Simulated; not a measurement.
Results of a calculation; reference values are marked as such.
The xenon ion Xe5+, configuration [Kr] 4d10 5s2 5p1.

Code: a radial shooting solver on a logarithmic mesh with Libxc functionals. Model: scalar-relativistic Kohn-Sham, exchange-only LDA, spin-polarised, spherical densities, point nucleus; open shells are filled with parallel spins first (spin-orbit coupling, left out, can overturn this in heavy ions).

Energy parts (eV):
| part | energy |
|---|---|
| total | -202192.453 |
| kinetic | 212694.495 |
| electron-nucleus | -486793.080 |
| Hartree | 76631.101 |
| exchange | -4724.969 |

Orbitals (lengths in bohr, moments of r in powers of bohr; r(max) is where P^2 peaks; r(90%) holds 90 % of the orbital's charge):
orbital  occ.  eigenvalue (eV)  r(90%)   <1/r>      <r^2>   r(max)
1s up       1        -34395.54  0.0480   58.06  0.0009652  0.01717
1s down     1        -34395.48  0.0480   58.06  0.0009652  0.01717
2s up       1        -5404.347   0.177   13.32    0.01552  0.09705
2s down     1        -5404.315   0.177   13.32    0.01552  0.09705
2p up       3        -4858.052   0.163   12.72    0.01229  0.07782
2p down     3        -4858.002   0.163   12.72    0.01229  0.07782
3s up       1        -1152.312   0.451   4.785     0.1076   0.2793
3s down     1        -1152.255   0.451   4.785     0.1076   0.2793
3p up       3        -975.8539   0.457   4.548     0.1077   0.2731
3p down     3        -975.7919   0.457   4.548     0.1077   0.2731
3d up       5        -713.4297   0.441   4.310    0.09339   0.2257
3d down     5        -713.3721   0.441   4.310    0.09339   0.2257
4s up       1        -256.0223    1.03   1.957     0.5791   0.6604
4s down     1        -255.8909    1.03   1.958     0.5787   0.6605
4p up       3        -199.9630    1.12   1.797     0.6638   0.6926
4p down     3        -199.8096    1.11   1.798     0.6627   0.6926
4d up       5        -118.0895    1.32   1.524     0.8796   0.7465
4d down     5        -117.8377    1.31   1.528     0.8738   0.7463
4f up       0         -38.2480    2.48  0.8878      2.718    1.019
4f down     0         -37.3445    2.43  0.9070      2.612   0.9936
5s up       1         -73.3292    2.38  0.7855      3.137    1.548
5s down     1         -71.9511    2.37  0.7908      3.113    1.539
5p up       1         -58.8315    2.68  0.6935      3.954    1.728
5p down     0         -57.3258    2.68  0.6964      3.945    1.719
5d up       0         -39.0636    3.41  0.5477      6.299    2.169
5d down     0         -37.5935    3.45  0.5424      6.428    2.173
6s up       0         -33.1022    4.54  0.4072      11.80    3.193
6s down     0         -32.2115    4.61  0.3996      12.13    3.221
6p up       0         -27.8648    5.10  0.3644      14.83    3.589
6p down     0         -27.1558    5.19  0.3569      15.33    3.633

The highest occupied level is 5p up at -58.831 eV. Summed over all electrons, <r^2> = 26.01 bohr^2, which gives a Langevin (diamagnetic) susceptibility term of -20.6 x 10^-6 cm^3/mol. Spin moment in Bohr magnetons: 1.

The run behind this needed 0.32 s on one thread of Arm Neoverse N1. The host was shared with other jobs, which can slow a run.
